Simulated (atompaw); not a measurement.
# PBE PAW (atompaw) dataset for Eu (Z = 63), scalar-relativistic all-electron reference.

```
Element                 : Eu (Z = 63)
Generator               : atompaw 4.2.0.5
Type                    : PAW
Functional              : PBE
Relativity              : scalar-relativistic
Frozen core             : [Kr] 4d10 4f6
Valence charge          : 11
Reference configuration : 5s2 5p6 5d1 6s1 6p0 (charge +1)
Partial waves           : 5s (bound); 6s (bound); 5p (bound); 6p (bound, empty); 5d (bound); 5d channel at -0.2 Ry
Local potential         : bessel scheme, radius 2.00 bohr
Core correction         : smooth core density matched at 1.85 bohr
Augmentation charge     : sinc compensation charge, radius 3.00 bohr; PAW radius 3.00 bohr; waves and projectors: bloechl
```

All-electron outer shells of the reference configuration (PBE, scalar-relativistic, ld1.x):

```tsv
shell	level (eV)	outermost node (bohr)	outermost maximum (bohr)
5s	-54.50	0.67	1.21
5p	-32.90	0.72	1.38
4f	-14.63	–	0.59
6s	-9.15	1.63	3.26
5d	-8.46	0.81	1.95
6p	-5.69	1.93	4.13
```

Estimate the cutoffs (Ry, on a coarse ladder) from which the occupation-weighted sum of valence levels, in a spherical-Bessel basis at the reference potential, stays within 10 and 1 mRy of its value at 400 Ry.

15 Ry and 21 Ry.

What does a ghost test show?

No extra level below or beside the all-electron valence levels (s, p, d, f tested). The logarithmic derivative shows an extra or strongly shifted pseudo pole above the reference energy (d near 1.09 Ry).

Is the overlap operator S = 1 + Σ q|β⟩⟨β| positive definite (Bessel basis up to 400 Ry)?

Barely: its lowest eigenvalue is 0.017 (d channel).

Timing: the atompaw run behind this took 13 s on one thread (processor not recorded).
